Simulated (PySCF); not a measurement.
EPR parameters of C5H6NSi

Compound: C5H6NSi (doublet state).
SMILES with atom numbers: `[N:1]#[C:2][Si:3]1[CH2:4][CH:5]=[CH:6][CH2:7]1` (hydrogens: H8, H9 on C4; H10 on C5; H11 on C6; H12, H13 on C7)

Geometry (GFN2-xTB, Å), atoms numbered from 1 in this order:
```
atom  x, y, z in Å
N1     3.7694    0.6935    0.3499
C2     2.6376    0.4958    0.4443
Si3    0.8774    0.2031    0.9088
C4    -0.4189    1.3650    0.1227
C5    -1.3717    0.4010   -0.5195
C6    -1.1373   -0.8996   -0.4566
C7     0.0803   -1.4063    0.2579
H8    -0.9483    2.0065    0.8289
H9     0.0189    2.0265   -0.6280
H10   -2.2396    0.8052   -1.0200
H11   -1.8009   -1.6260   -0.9032
H12    0.7344   -1.9422   -0.4335
H13   -0.2057   -2.1219    1.0305
```

Method used: UKS B3LYP, pcH-1 on C H N Si, non-relativistic, mean-field spin-orbit, GIAO in PySCF 2.14.0. Isolated species at its GFN2-xTB geometry, gas phase. Couplings are sensitive to structure, and on GFN2-xTB geometries they can be far from those on DFT ones, by a factor of two or more for some ions and for spin on atoms past the first row. The SCF solution wasn't tested for stability.

* g1, g2, g3: 2.00205, 2.00306, 2.00413
* g_iso: 2.00308
* Form of g: rhombic: the two nearest values differ by 48 % of g3 − g1
* ⟨S²⟩: 0.7531 (exact 0.7500)
* HOMO–LUMO gap, α and β orbitals: 5.37, 4.14 eV
* Total energy: -538.35479 Eh

Hyperfine couplings atom by atom, in MHz; T1 to T3 are the principal values of the dipolar part:

| atom | isotope | a_iso | of which spin–orbit | T1 | T2 | T3 | Mulliken spin population |
| --- | --- | --- | --- | --- | --- | --- | --- |
| N1 | 14N | 3.0 | 0.0 | -5.9 | -5.2 | 11.1 | 0.12 |
| C2 | 13C | 37.1 | 0.0 | -8.9 | -1.7 | 10.6 | -0.06 |
| Si3 | 29Si | -541.1 | 1.1 | -166.1 | 82.4 | 83.8 | 0.89 |
| C4 | 13C | 26.1 | 0.0 | -5.2 | -3.9 | 9.1 | 0.00 |
| C5 | 13C | 10.3 | 0.0 | -1.1 | -0.7 | 1.8 | 0.00 |
| C6 | 13C | 10.3 | 0.0 | -1.1 | -0.7 | 1.8 | 0.00 |
| C7 | 13C | 26.0 | 0.0 | -5.2 | -3.9 | 9.1 | 0.00 |
| H8 | 1H | 18.6 | 0.0 | -4.5 | -3.2 | 7.7 | 0.00 |
| H9 | 1H | 26.7 | 0.0 | -3.7 | -0.5 | 4.1 | 0.01 |
| H10 | 1H | 6.0 | 0.0 | -1.3 | -0.8 | 2.1 | 0.00 |
| H11 | 1H | 6.0 | 0.0 | -1.3 | -0.8 | 2.1 | 0.00 |
| H12 | 1H | 26.7 | 0.0 | -3.7 | -0.5 | 4.1 | 0.01 |
| H13 | 1H | 18.6 | 0.0 | -4.5 | -3.2 | 7.7 | 0.00 |

The largest Mulliken spin populations are on Si3 (+0.89) and N1 (+0.12). Si3 is the only atom above +0.15. The angles at Si3 add up to 328.2°, so it is pyramidal.

Axes: g3 points within 9° of the N1–C2 bond.

Under fast tumbling the dipolar parts average out, and these isotropic splittings remain: 4 × 1H (H8/H9/H12/H13, I = 1/2, 5 lines) with 0.81 mT, 2 × 1H (H10/H11, I = 1/2, 3 lines) with 0.21 mT and 1 × 14N (N1, I = 1, 3 lines) with 0.11 mT.

Means are taken over nuclei equivalent by connectivity, which assumes that they swap fast. The 1H value of +22.7 MHz is a mean of couplings from 18.6 to 26.7 MHz in this one geometry, not an average over conformers.

The 13C coupling of C2 (37.1 MHz) shows only in satellite lines or after enrichment, since that isotope makes up about 1.07 % of natural carbon.

The 29Si coupling of Si3 (-541.1 MHz) shows only in satellite lines or after enrichment, since that isotope makes up about 4.7 % of natural silicon.

Run time: the PySCF run behind this (13 atoms in its input) took 58 s of wall time on one thread of Arm Neoverse V1, with a peak memory of 0.88 GiB. The host was shared with other jobs.
